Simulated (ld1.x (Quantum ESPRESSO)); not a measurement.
## Scattering properties, TM potential for Th (Z = 90)

Th, norm-conserving Troullier–Martins (Kleinman–Bylander form), made with ld1.x (Quantum ESPRESSO) 7.5 (PBE, scalar-relativistic). Core [Xe] 4f14 5d10, reference 5f0 6s2 6p6 6d2 7s1 7p0 (charge +1). Waves: 6s (bound): rc 2.16 bohr; 6p (bound): rc 3.52 bohr; 5f (bound, empty): rc 1.82 bohr; 6d (bound): rc 4.56 bohr. Local part: the d channel. Core correction: Bessel-smoothed model core, default radius (core density twice the valence density).

Occupied shells without a wave of their own: 7s. They enter only through the test configuration that unscreens the potential, and ld1.x also counts them in the model core charge.

The phase is arctan(r·u′/u) with u = r·R(r), unwrapped; energies in Ry, scanned from -6 to 5 Ry. A pole is an energy at which the radial function vanishes at the test radius. The pseudo phase is shifted by a multiple of π to meet the all-electron one at the reference energy, and phase errors are pseudo minus all-electron; the curves can meet again beyond the range given. Levels narrower than the energy grid can be missing from the lists of poles. n/a: not evaluated, since a narrow level or a reset projector energy made the automatic matching unsafe.

| channel | radius (bohr) | reference energy (Ry) | poles, all-electron | poles, pseudo | unbroken range about the reference energy with phases within 0.05 rad | phase error 1 Ry above the reference energy (rad) |
| --- | --- | --- | --- | --- | --- | --- |
| s | 4.92 | -3.81 | -0.42, 2.02 | -0.61, 1.16, 3.53 | below -1.1 | +0.000 |
| p | 4.92 | -2.16 | 0.22, 2.91 | 0.12, 2.54 | n/a | n/a |
| d | 4.92 | -0.64 | -0.55, 1.31, 4.31 | -0.54, 1.32, 4.06 | below 0.1 | +0.137 |
| f | 4.92 | -0.72 | -0.70, 0.86, 3.11 | -0.70, 0.90, 3.43 | below 0.0 | +0.069 |

The potential misses its own reference levels by up to 1.2 eV, so it is not fit for use. ld1.x takes every shell without a wave as core, so the model core holds the 7s electrons as well and exchange and correlation see them twice. This cancels in the reference configuration, but the file is broken for other ones, and its errors say nothing about a proper core correction.

Phases in the p channel:

| E (Ry) | all-electron | pseudo |
| --- | --- | --- |
| -6.00 | 1.483 | 1.483 |
| -5.48 | 1.479 | 1.479 |
| -4.96 | 1.474 | 1.474 |
| -4.44 | 1.467 | 1.467 |
| -3.92 | 1.459 | 1.459 |
| -3.40 | 1.449 | 1.449 |
| -2.88 | 1.435 | 1.435 |
| -2.36 | 1.413 | 1.413 |
| -1.84 | -1.751 | -1.750 |
| -1.32 | -1.811 | -1.811 |
| -0.80 | -2.010 | -2.014 |
| -0.28 | -4.235 | -4.322 |
| 0.24 | -4.719 | -4.757 |
| 0.76 | -4.876 | -4.966 |
| 1.28 | -5.429 | -6.901 |
| 1.80 | -7.575 | -7.713 |
| 2.32 | -7.775 | -7.825 |
| 2.84 | -7.847 | -7.890 |
| 3.36 | -7.900 | -7.968 |
| 3.88 | -7.970 | -8.249 |
| 4.40 | -8.195 | -10.671 |
| 4.92 | -10.537 | -10.901 |

Cost: the calculation behind this took 3.4 s (wall time) on one thread (processor not recorded).
